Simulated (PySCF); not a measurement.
The aim was a calculation of thallium atom (Tl), doublet (core potentials on Tl) with HF/def2-SVP (PySCF).

PySCF was given this input:
```python
from pyscf import gto, scf

mol = gto.Mole()
mol.atom = '''
    Tl    0.000000    0.000000    0.000000
'''
mol.basis = '6-311g**'
mol.charge = 0
mol.spin = 1
mol.verbose = 3
mol.build()

mf = scf.UHF(mol)
mf.kernel()
```

It wrote (shortened):

```
Traceback (most recent call last):
  File "site-packages/pyscf/gto/basis/__init__.py", line 718, in load
  File "site-packages/pyscf/gto/basis/parse_nwchem.py", line 102, in load
pyscf.lib.exceptions.BasisNotFoundError: Basis set not found for Tl

During handling of the above exception, another exception occurred:

Traceback (most recent call last):
  File "site-packages/pyscf/gto/basis/__init__.py", line 737, in load
  File "site-packages/basis_set_exchange/api.py", line 246, in get_basis
KeyError: 'Element tl (Z=81) not found in basis 6-311g** version 0'

During handling of the above exception, another exception occurred:

Traceback (most recent call last):
  File "input.py", line 11, in <module>
  File "site-packages/pyscf/gto/mole.py", line 2563, in build
  File "site-packages/pyscf/gto/mole.py", line 458, in format_basis
  File "site-packages/pyscf/gto/mole.py", line 493, in converter
  File "site-packages/pyscf/gto/mole.py", line 486, in load
  File "site-packages/pyscf/gto/basis/__init__.py", line 740, in load
pyscf.lib.exceptions.BasisNotFoundError: Basis set not found for Tl in 6-311g**
```

Find the mistake and give the fix.

6-311G** has no functions for one of the elements. The run stops with an error: `pyscf.lib.exceptions.BasisNotFoundError: Basis set not found for Tl in 6-311g**`. Mend: use a set that covers all elements, such as def2-SVP.
```diff
 '''
-mol.basis = '6-311g**'
+mol.basis = 'def2-svp'
+mol.ecp = {'Tl': 'def2-svp'}
 mol.charge = 0
```
The mended run converges to -171.51340 Eh.
